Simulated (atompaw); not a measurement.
Cutoff test, Fe (Z = 26), PAW (atompaw)

- Element: iron (Fe)
- Generator: atompaw 4.2.0.5
- Type: PAW
- Functional: LDA (PW92)
- Relativity: non-relativistic
- Frozen core: [Ar]
- Valence charge: 8
- Reference configuration: 3d5 4s0 4p0 (charge +3)
- Partial waves: 4s (bound, empty); 4s channel at -0.95 Ry; 4p (bound, empty); 4p channel at -0.9 Ry; 3d (bound); 3d channel at -2.25 Ry
- Local potential: bessel scheme, radius 1.95 bohr
- Core correction: smooth core density matched at 1.50 bohr
- Augmentation charge: besselshape compensation charge, radius 2.15 bohr; PAW radius 2.40 bohr; waves and projectors: bloechl

The pseudo-atom Hamiltonian at the reference potential is diagonalised in spherical Bessel functions j_l(qr) that vanish at 20 bohr, with q² up to the cutoff. All-electron valence levels (Ry): 4s -2.2783, 4p -1.7608, 3d -3.2174.

Question: How do the lowest levels (Ry) of each channel move with the cutoff, and are there ghosts?

Answer:

```csv
cutoff (Ry),s #1,p #1,p #2,d #1,d #2,f #1,f #2,Σ f·Δε (mRy)
8,-2.2759,-1.7579,-0.8006,-2.8031,-0.8624,-0.6135,-0.3835,2071.1
12,-2.2781,-1.7601,-0.8009,-3.0737,-0.9175,-0.6145,-0.3843,718.5
21,-2.2783,-1.7608,-0.8011,-3.1977,-0.9897,-0.6146,-0.3844,98.5
30,-2.2783,-1.7608,-0.8014,-3.2141,-1.0277,-0.6146,-0.3844,16.3
45,-2.2783,-1.7608,-1.3576,-3.2173,-1.0418,-0.6146,-0.3844,0.5
55,-2.2783,-1.7608,-1.4153,-3.2174,-1.0424,-0.6146,-0.3844,0.1
400,-2.2783,-1.7608,-1.4245,-3.2174,-1.0425,-0.6146,-0.3844,0.0
```

Result: ghost states, extra bound levels that the all-electron valence spectrum of the same l lacks: s at -28.9 eV, p at -19.4 eV (a true bound ghost makes a file unfit for plane-wave use); 10 mRy is reached at 35 Ry and 1 mRy at 45 Ry.

Cost: the atompaw run behind this needed 1.5 s (wall time) on one thread (processor not recorded).
